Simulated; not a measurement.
The numbers below are computed, except where a source is named.
Species: the americium ion Am55+. Configuration: [Kr] 4d4. Level of theory: scalar-relativistic Kohn-Sham, BLYP, spin-polarised, spherical densities, finite nucleus; open shells are filled with parallel spins first (spin-orbit coupling, left out, can overturn this in heavy ions); Fermi nuclear charge, rms radius 5.9048 fm (a radial shooting solver on a logarithmic mesh with Libxc functionals).

Unscreened Slater integrals over Kohn-Sham orbitals (hartree). They are taken over the spin-up orbitals.

integral,value
"F0(4d,4d)",3.0519
"F2(4d,4d)",1.5494
"F4(4d,4d)",1.0574
"F0(4d,4p)",3.0352
"F2(4d,4p)",1.5462
"G1(4d,4p)",1.9128
"G3(4d,4p)",1.2296
"F0(4d,4s)",3.1121
"G2(4d,4s)",1.5465
"F0(4d,3d)",3.8950
"F2(4d,3d)",1.1843
"F4(4d,3d)",0.60149
"G0(4d,3d)",0.37179
"G2(4d,3d)",0.48210
"G4(4d,3d)",0.38241
"F0(4p,4p)",3.0288
"F2(4p,4p)",1.5686
"F0(4p,4s)",3.1025
"G1(4p,4s)",2.0695
"F0(4p,3d)",3.8306
"F2(4p,3d)",1.1205
"G1(4p,3d)",0.36079
"G3(4p,3d)",0.36759
"F0(4s,4s)",3.1860
"F0(4s,3d)",3.9740
"G2(4s,3d)",0.39388
"F0(3d,3d)",6.9348
"F2(3d,3d)",3.5548
"F4(3d,3d)",2.2923

Derived for the open shells (J is the average intra-shell exchange parameter used in DFT+U). 4d: Racah B = F2/49 - 5 F4/441 = 0.01963 hartree, C = 35 F4/441 = 0.08392 hartree, C/B = 4.27, F4/F2 = 0.682, J = (F2 + F4)/14 = 0.1862 hartree.

Cost: the run behind this took 0.2 s of wall time on one thread (processor not recorded).
